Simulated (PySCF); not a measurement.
Spectrum to structure. Computed with PySCF, TDDFT PBE0/def2-SVPD, vertical, gas phase, core orbitals frozen in the response. Geometries: GFN2-xTB, one conformer each.

```json
{"state": "S1", "ν̃ (cm⁻¹)": "40830", "f": "0.0004", "main configurations (H = HOMO, L = LUMO)": "H→L+1 (86%)"}
{"state": "S2", "ν̃ (cm⁻¹)": "43530", "f": "0.361", "main configurations (H = HOMO, L = LUMO)": "H→L (95%)"}
{"state": "S3", "ν̃ (cm⁻¹)": "44280", "f": "0.0003", "main configurations (H = HOMO, L = LUMO)": "H→L+2 (72%), H→L+4 (9%), H→L+1 (9%)"}
{"state": "S4", "ν̃ (cm⁻¹)": "46240", "f": "0.012", "main configurations (H = HOMO, L = LUMO)": "H→L+3 (86%), H→L+2 (11%)"}
{"state": "S5", "ν̃ (cm⁻¹)": "48950", "f": "0.014", "main configurations (H = HOMO, L = LUMO)": "H→L+4 (76%), H→L+6 (9%), H→L+2 (9%)"}
{"state": "S6", "ν̃ (cm⁻¹)": "51510", "f": "0.0015", "main configurations (H = HOMO, L = LUMO)": "H→L+6 (85%), H→L+4 (8%)"}
```

Triplets computed (Tamm–Dancoff): 3.67, 4.72 eV.

Orbital energies (eV): HOMO-3 -8.78, HOMO-2 -8.60, HOMO-1 -8.05, HOMO -5.75, LUMO 0.32, LUMO+1 0.58, LUMO+2 0.94.

Task: Which candidate is it? All have the formula C6H10S.
A. `CC(=S)C=C(C)C`
B. `C=CCC1CSC1`
C. `CS/C=C\C1CC1`
D. `S[C@H]1[C@@H]2CC[C@H]1C2`

Result: C. Its S1 lies at 5.06 eV; the nearest of the others has S1 at 4.63 eV. S1 is HOMO→LUMO+1 (86%). Löwdin shares by element: HOMO carbon 42% or more, sulfur 42% (atoms not listed hold the other 17%); LUMO carbon 57% or more, sulfur 12%, hydrogen 5% or more (atoms not listed hold the other 26%). At the same level the other candidates give, for their lowest levels:
- `CC(=S)C=C(C)C`: 2.13 eV (f 0.000); 4.43 eV (f 0.327); 5.35 eV (f 0.000); 5.47 eV (f 0.043); 5.86 eV (f 0.068); T1 1.73 eV; HOMO -5.90, LUMO -2.19 eV
- `C=CCC1CSC1`: 4.63 eV (f 0.000); 5.55 eV (f 0.003); 5.90 eV (f 0.026); 6.01 eV (f 0.004); 6.22 eV (f 0.025); T1 4.14 eV; HOMO -6.26, LUMO 0.01 eV
- `S[C@H]1[C@@H]2CC[C@H]1C2`: 5.53 eV (f 0.005); 6.15 eV (f 0.029); 6.88 eV (f 0.006); 6.97 eV (f 0.019); 7.02 eV (f 0.004); T1 5.10 eV; HOMO -6.71, LUMO 0.35 eV

Conformer computed: `[CH3:1][S:2]/[CH:3]=[CH:4]\[CH:5]1[CH2:6][CH2:7]1`: C1–S2–C3–C4 180°, C3–C4–C5–C6 -145°.

Timing: 4 timed runs behind this (TDDFT PBE0/def2-SVPD; inputs of 17 atoms) took 24 s to 1.8 min of wall time each, on one thread of Intel Xeon 6975P-C or Intel Xeon Platinum 8259CL (where recorded). Some hosts were shared with other jobs.
